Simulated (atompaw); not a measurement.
## Plane-wave convergence, PAW (atompaw) potential for Po

- Element: Po (Z = 84)
- Generator: atompaw 4.2.0.5
- Type: PAW
- Functional: PBE
- Relativity: scalar-relativistic
- Frozen core: [Xe] 4f14
- Valence charge: 16
- Reference configuration: 5d10 6s2 6p4
- Partial waves: 6s (bound): rc 2.70 bohr; 6s channel at -0.85 Ry: rc 2.70 bohr; 6p (bound): rc 2.70 bohr; 6p channel at 0.15 Ry: rc 2.70 bohr; 5d (bound): rc 2.70 bohr; 5d channel at 1.75 Ry: rc 1.90 bohr
- Local potential: bessel scheme, radius 2.35 bohr
- Core correction: smooth core density matched at 2.55 bohr
- Augmentation charge: gaussian compensation charge, radius 2.15 bohr; PAW radius 2.70 bohr; waves and projectors: custom polynom vanderbiltortho

The pseudo-atom Hamiltonian at the reference potential is diagonalised in spherical Bessel functions j_l(qr) that vanish at 20 bohr, with q² up to the cutoff. All-electron valence levels (Ry): 6s -1.2430, 6p -0.4132, 5d -2.4423.

Problem. How do the lowest levels (Ry) of each channel move with the cutoff, and are there ghosts?

Solution.

```tsv
cutoff (Ry)	s #1	s #2	p #1	p #2	d #1	d #2	f #1	Σ f·Δε (mRy)
8	-1.2429	-0.0499	-0.4131	0.0236	-2.3820	0.0554	0.1109	603.9
12	-1.2430	-0.0499	-0.4132	0.0236	-2.4402	0.0540	0.1109	21.2
18	-1.2430	-0.0499	-0.4132	0.0236	-2.4415	0.0534	0.1109	8.1
21	-1.2430	-0.0499	-0.4132	0.0236	-2.4420	0.0533	0.1109	3.2
30	-1.2430	-0.0499	-0.4132	0.0236	-2.4422	0.0533	0.1109	0.7
40	-1.2430	-0.0499	-0.4132	0.0236	-2.4423	0.0533	0.1109	0.1
400	-1.2430	-0.0499	-0.4132	0.0236	-2.4423	0.0533	0.1109	0.0
```

Result: no extra level below or beside the all-electron valence levels (s, p, d, f tested); 10 mRy is reached at 18 Ry and 1 mRy at 30 Ry.

Time and hardware: the atompaw run behind this took 6.7 s (wall time) on one thread (processor not recorded).
